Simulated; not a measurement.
Reactions of CH5FOSSi (`CS[SiH](O)F`).

Program: an electronic-structure code. Geometries: PBE0-D4/def2-TZVP. ΔE: electronic, gas phase. CBS: MP2 limit from def2 TZ/QZ plus the TZ coupled-cluster correction, frozen cores. This one scheme is used for every species. Open shells (•) are unrestricted, without spin–orbit coupling. For Ge outer-core shells are correlated without core-valence functions, which leaves a few kJ/mol of doubt a bond. Scalar relativity is left out up to krypton. One conformer a species, not always the lowest.

Question: Order these by ΔE at CCSD(T)/CBS, lowest first. (Best estimate.)
A. `CS[SiH](O)F` + `[CH3][AlH][GeH3]` → `CS[SiH2]O` + `[CH3][Al]([F])[GeH3]`
B. `CS[SiH](O)F` + `NB(F)S` → `CNB(F)S` + `O[SiH](F)S`
C. `CS[SiH](O)F` → `OC(F)([SiH3])S`
D. 2 `CS[SiH](O)F` → `O[Si@H](F)[Si@H](O)F` + `CSSC`
E. `CS[SiH](O)F` + `O[SiH2][GeH2][OH]` → `[OH][GeH2][SiH](O)F` + `CS[SiH2]O`
F. `CS[SiH](O)F` → `[CH3]`• + `O[SiH](F)[S]`•
G. `CS[SiH](O)F` + CH₃OH → `CO[SiH](O)F` + CH₃SH
H. `CS[SiH](O)F` → `[CH2]` (triplet) + `O[SiH](F)S`

Answer: G (-55.3 kJ/mol), A (-44.1 kJ/mol), E (+1.8 kJ/mol), B (+20.4 kJ/mol), D (+177.0 kJ/mol), F (+333.0 kJ/mol), H (+422.8 kJ/mol), C (+464.3 kJ/mol).

Largest T1 diagnostic: 0.014, for `O[SiH](F)[S]`•.

Wall-clock times of runs on species here (3 to 10 atoms): PBE0-D4/def2-TZVP relaxation (18 runs), 1.4 to 70 s each; PBE0-D4/def2-TZVP vibrational analysis (14 runs), 1.9 s to 9.3 min each. They ran on 2 to 4 threads of various AMD EPYC, Arm Neoverse and Intel Xeon processors (where recorded). Some hosts were shared with other jobs. The program was a development build.
